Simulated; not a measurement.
The bohrium ion Bh10+, configuration [Rn] 5f11. Method: Dirac Kohn-Sham, BLYP, spin-unpolarised, spherical densities, finite nucleus; open shells fill j = l - 1/2 first; Fermi nuclear charge, rms radius 5.97 fm (estimated from 0.836 A^(1/3) + 0.57 fm); computed with a radial shooting solver on a logarithmic mesh with Libxc functionals.

Unscreened Slater integrals over Kohn-Sham orbitals (cm^-1). Large and small components are both included.

\begin{tabular}{lr}
integral & value \\ \hline
F0(6p3/2,6p3/2) & 158900 \\
F2(6p3/2,6p3/2) & 87971 \\
F0(6p3/2,5f7/2) & 184550 \\
F2(6p3/2,5f7/2) & 76099 \\
G2(6p3/2,5f7/2) & 35361 \\
G4(6p3/2,5f7/2) & 28862 \\
F0(6p3/2,5f5/2) & 185340 \\
F2(6p3/2,5f5/2) & 75123 \\
G2(6p3/2,5f5/2) & 33527 \\
G4(6p3/2,5f5/2) & 27614 \\
F0(6p3/2,6p1/2) & 169610 \\
G2(6p3/2,6p1/2) & 82854 \\
F0(5f7/2,5f7/2) & 252080 \\
F2(5f7/2,5f7/2) & 129260 \\
F4(5f7/2,5f7/2) & 86372 \\
F6(5f7/2,5f7/2) & 64246 \\
F0(5f7/2,5f5/2) & 254560 \\
F2(5f7/2,5f5/2) & 130420 \\
F4(5f7/2,5f5/2) & 87137 \\
G2(5f7/2,5f5/2) & 130080 \\
G4(5f7/2,5f5/2) & 86946 \\
G6(5f7/2,5f5/2) & 64681 \\
F0(5f7/2,6p1/2) & 206680 \\
G4(5f7/2,6p1/2) & 45362 \\
F0(5f5/2,5f5/2) & 257130 \\
F2(5f5/2,5f5/2) & 131720 \\
F4(5f5/2,5f5/2) & 88027 \\
F0(5f5/2,6p1/2) & 207830 \\
G2(5f5/2,6p1/2) & 56902 \\
F0(6p1/2,6p1/2) & 184540 \\
\end{tabular}

Cost: the run behind this needed 0.19 s on one thread (processor not recorded).
